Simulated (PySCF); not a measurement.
Two species compared at the same levels of theory.

First species: C4H10F2OSi2.
SMILES: `[SiH](/C=C(\OCC)[SiH3])(F)F`

Second species: CH12N2Si4.
SMILES: `[SiH3]N[Si@@H]1C[SiH2]N1[SiH3]`

Levels: PBE0/pcSseg-1 for dipole moment, HOMO energy, LUMO energy and HOMO–LUMO gap; GFN2-xTB for rotational constant A and rotational constant C. Geometries: GFN2-xTB. All species are isolated and taken at one optimised geometry, non-relativistic unless stated; the electronic structure was computed with PySCF and density fitting.

The conformers computed, where there is a choice (atom-mapped SMILES and torsion angles):
- `[CH3:1][CH2:2][O:3]/[C:4]([SiH3:5])=[CH:6]\[SiH:7]([F:8])[F:9]`: C1–C2–O3–C4 -177°, C2–O3–C4–Si5 15°, C4–C6–Si7–F8 67°
- `[SiH3:1][NH:2][Si@@H:3]1[CH2:4][SiH2:5][N:6]1[SiH3:7]`: Si1–N2–Si3–C4 169°

Problem. Which has the higher rotational constant A?

Solution. The second: 1.674 GHz against 1.445 GHz, a difference of 0.229 GHz.

Problem. Which has the higher rotational constant C?

Solution. The second: 0.635 GHz against 0.488 GHz, a difference of 0.147 GHz.

Problem. Which of the two has the higher HOMO–LUMO gap, and by how much?

Solution. The second: 6.96 eV against 6.23 eV, a difference of 0.73 eV.

Problem. Which of the two has the higher LUMO energy, and by how much?

Solution. The second: -0.24 eV against -1.01 eV, a difference of 0.77 eV.

Problem. Which of the two has the higher dipole moment, and by how much?

Solution. The first: 4.65 D against 1.34 D, a difference of 3.31 D.

On the first: The dipole matches unit charges of opposite sign 0.97 Å apart (1 e·Å = 4.8032 D).

On the second: A dipole of 1.34 D is allowed in C1, and pure rotational transitions are dipole-allowed. The dipole matches unit charges of opposite sign 0.28 Å apart (1 e·Å = 4.8032 D).

Cost: of two timed runs behind this (PBE0/pcSseg-1 NMR shielding; inputs of 19 atoms), the shorter took 48 s of wall time and the longer 51 s, on one thread of Arm Neoverse V1 or Arm Neoverse V2. The hosts were shared, so the times are rough.
